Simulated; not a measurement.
The numbers below are computed, except where a source is named.
All-electron atom: Mt in [Rn] 5f14 6d7 7s2 (a chosen configuration; the ground configuration is not known).

Level of theory: Dirac Kohn-Sham, LDA (Slater exchange, Perdew-Wang correlation), spin-unpolarised, spherical densities, point nucleus; open shells fill j = l - 1/2 first (a radial shooting solver on a logarithmic mesh with Libxc functionals).

Energy parts (hartree):
part                        energy
total                  -44046.2123
kinetic                 62176.5954
electron-nucleus      -121419.4617
Hartree                 15842.1088
exchange-correlation     -645.4549

Orbitals (lengths in bohr, moments of r in powers of bohr; <r^-3> diverges for s and p1/2; r(max) is where P^2 peaks):
orbital	occ.	eigenvalue (hartree)	<1/r>	<r>	r(max)	<r^-3>
1s1/2	2	-6570.953	178.0	0.01027	0.005610	-
2s1/2	2	-1317.471	47.10	0.04223	0.03631	-
2p1/2	2	-1275.311	46.74	0.03316	0.02421	-
2p3/2	4	-932.5446	27.82	0.04606	0.03573	66620
3s1/2	2	-349.7838	16.52	0.1117	0.1043	-
3p1/2	2	-331.0380	16.34	0.1038	0.09540	-
3p3/2	4	-248.6430	11.29	0.1268	0.1178	17860
3d3/2	4	-221.8237	11.20	0.1082	0.08923	3231
3d5/2	6	-207.3270	10.41	0.1145	0.09478	2203
4s1/2	2	-98.06546	7.017	0.2400	0.2311	-
4p1/2	2	-89.31519	6.875	0.2363	0.2261	-
4p3/2	4	-66.09675	5.153	0.2788	0.2675	5159
4d3/2	4	-53.17879	4.987	0.2705	0.2535	909.0
4d5/2	6	-49.34142	4.707	0.2820	0.2643	597.8
4f5/2	6	-32.34157	4.491	0.2616	0.2167	161.1
4f7/2	8	-31.22567	4.386	0.2670	0.2213	146.7
5s1/2	2	-24.56417	3.226	0.4775	0.4623	-
5p1/2	2	-20.78536	3.101	0.4877	0.4686	-
5p3/2	4	-14.26323	2.431	0.5732	0.5477	1440
5d3/2	4	-8.96543	2.223	0.6109	0.5690	226.1
5d5/2	6	-8.03435	2.106	0.6375	0.5920	145.3
6s1/2	2	-4.11557	1.397	0.9988	0.9313	-
6p1/2	2	-2.83837	1.273	1.080	0.9871	-
5f5/2	6	-1.89069	1.700	0.7688	0.6497	27.13
5f7/2	8	-1.70995	1.654	0.7885	0.6632	24.14
6p3/2	4	-1.59881	0.9836	1.331	1.190	252.7
7s1/2	2	-0.30571	0.4752	2.690	2.273	-
6d3/2	4	-0.26613	0.6879	1.899	1.488	20.90
6d5/2	3	-0.18563	0.6256	2.089	1.591	11.88

The highest occupied level is 6d5/2 at -5.051 eV. The density falls to 0.001 e/bohr^3 at r = 4.54 bohr. Summed over all electrons, <r^2> = 81.80 bohr^2, which gives a Langevin (diamagnetic) susceptibility term of -64.8 x 10^-6 cm^3/mol.

Timing: the calculation behind this took 0.25 s on one thread (processor not recorded).
